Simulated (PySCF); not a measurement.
IAO charges from PBE0/pcSseg-1 densities (PySCF) at GFN2-xTB geometries, gas phase, one conformer each. Species are given as SMILES. The IAO scheme projects the occupied orbitals on a minimal set of polarised atomic orbitals and counts the electrons in each atom's part of it.

(1) For each of these, name the hydrogen and the heavy atom of highest charge and the atom of lowest charge, and give the mean charge of the hydrogens: `[CH3:1][C:2]([CH3:3])([CH3:4])[CH:5]([C:6]#[N:7])[C:8]#[N:9]`; `[CH3:1]/[C:2](=[N:3]\[SiH3:4])[C@H:5]([CH3:6])[O:7][CH:8]=[O:9]`; `[CH2:1]=[CH:2][P:3]1[CH2:4][CH2:5][O:6][CH2:7][CH2:8]1`; `[F:1][C:2]([F:3])([F:4])[O:5][C:6]1([CH2:7][Cl:8])[CH2:9][CH2:10]1`; `[CH3:1][C:2]([CH3:3])([CH3:4])[CH2:5][P:6]=[C:7]=[O:8]`.

Answers

(1) 
```
                    SMILES           H of highest charge  its q (e)                   heavy atom of highest charge  its q (e)                atom of lowest charge  its q (e)  mean q of all H (e)
         CC(C)(C)C(C#N)C#N    H on C5 (methine hydrogen)     +0.203                      C6 or C8 (nitrile carbon)     +0.143                   C1 (methyl carbon)     -0.427               +0.153
C/C(=N\[SiH3])[C@H](C)OC=O            H on C6 or H on C5     +0.170                             Si4 (SiH3 silicon)     +0.744                    N3 (C=N nitrogen)     -0.567               +0.076
               C=CP1CCOCC1   H on C5, H on C7 or H on C1     +0.153                      P3 (phosphine phosphorus)     +0.480  C4 (sp3 carbon bound to phosphorus)     -0.458               +0.142
       FC(F)(F)OC1(CCl)CC1  H on C7 (methylene hydrogen)     +0.179                                C2 (CF3 carbon)     +0.947                    O5 (ether oxygen)     -0.345               +0.169
            CC(C)(C)CP=C=O  H on C5 (methylene hydrogen)     +0.152  C7 (central carbon of cumulated double bonds)     +0.161             C3 or C4 (methyl carbon)     -0.420               +0.140
```

'Or' marks atoms within 0.002 e of each other.

Run times: 5 timed runs behind this (PBE0/pcSseg-1 NMR shielding; inputs of 16 to 20 atoms) took 30 s to 2.1 min of wall time each (median 38 s), on one thread of Arm Neoverse V1 or Arm Neoverse V2 (where recorded). Some hosts were shared with other jobs.
